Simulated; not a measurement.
Q: The uranium ion U11+, 81 electrons, occupied as [Hg] 6p1. Calculated with a radial shooting solver on a logarithmic mesh with Libxc functionals: Dirac Kohn-Sham, relativistic LDA (MacDonald-Vosko exchange, VWN5 correlation), spin-unpolarised, spherical densities, finite nucleus; open shells fill j = l - 1/2 first; Fermi nuclear charge, rms radius 5.8571 fm.

Spin-orbit splittings of the eigenvalues, e(l+1/2) - e(l-1/2), with zeta = 2 splitting/(2l+1) and mean radii in bohr:

| shell | occ. | splitting (eV) | zeta (eV) | <r> j=l-1/2 | <r> j=l+1/2 |
|---|---|---|---|---|---|
| 2p | 6 | 3766 | 2511 | 0.04600 | 0.05616 |
| 3p | 6 | 869.0 | 579.3 | 0.1388 | 0.1570 |
| 3d | 10 | 177.6 | 71.03 | 0.1353 | 0.1407 |
| 4p | 6 | 227.3 | 151.5 | 0.3192 | 0.3556 |
| 4d | 10 | 42.11 | 16.84 | 0.3519 | 0.3628 |
| 4f | 14 | 11.05 | 3.156 | 0.3514 | 0.3568 |
| 5p | 6 | 55.33 | 36.88 | 0.6905 | 0.7653 |
| 5d | 10 | 8.625 | 3.450 | 0.8433 | 0.8673 |
| 6p | 1 | ? | ? | 1.406 | 1.528 |

Estimate the 6p splitting.

A: 14.60 eV (zeta = 9.736 eV).

The calculation behind this took 0.18 s (wall time) on one thread (processor not recorded).
